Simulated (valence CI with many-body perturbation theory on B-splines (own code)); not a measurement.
## Md XXI: key properties

Computed by valence CI with perturbative core correlation (CI+MBPT): three valence electrons over a frozen Dirac-Fock core [Xe] 4f14 5d10, a basis of 7 s, 7 p, 7 d, 7 f, 4 g, 2 h functions for each j, with the one-electron correlation potential Σ1, the two-electron term Σ2, the three-electron term Σ3, Breit, model QED; selected CI, second order for the rest, scaled by the run's own slope (own B-spline code, finite nucleus).

No measured levels were compared; by estimate terms of the open shell hold to a few per cent of their energy, and close levels can change places; configurations with another count of f electrons can be misplaced by thousands of cm⁻¹. Excitations out of the core, of the other parity, are not computed and may begin above about 119 eV (a cautious bound); beyond it only levels of the ground parity were kept, without lifetimes.

Levels are named by their leading jj configuration (3d3/2^4 stands for four electrons in 3d with j = 3/2), which in mixed levels can hold well under half, so a name can repeat and another be missing.

Rates and lifetimes use the calculated energies. Strong lines usually hold to 10 to 20 %, long lifetimes can be off by a factor of two.

Task: What is the ground level?

Result: (5f5/2 6s^2) J=5/2, composition 99 % 5f.6s2 2F°, g = 0.855.

Task: How well does LS coupling describe the low levels?

Result: Among the lowest 20 levels the leading LS term, summed over configurations, holds 69 % on average. For single configurations the figures are 68 % in LS and 90 % in jj coupling. Terms mix most in the J = 9/2 level at 20.46 eV, where the leading one holds 32 %.

Task: Where does the other parity begin?

Result: At (5f5/2^2 6s) J=7/2, 16.41 eV.

Task: What is the ionisation energy?

Result: 425.89 eV; NIST lists 438 ± 22 eV (theoretical).

Task: Among levels below 118.69 eV, which E1 lines absorb most strongly from the ground level?

Result: to (5f5/2 6s 6p3/2) J=7/2 at 17.14 nm, f = 0.722; to (5f5/2 6s 6p3/2) J=5/2 at 17.54 nm, f = 0.376; to (5f5/2 6s 6p3/2) J=3/2 at 17.12 nm, f = 0.236.

Time and hardware: the calculation behind this took 1.7 min of wall time on one thread of Intel Xeon at 2.3 GHz. The host was shared, so the time is rough.
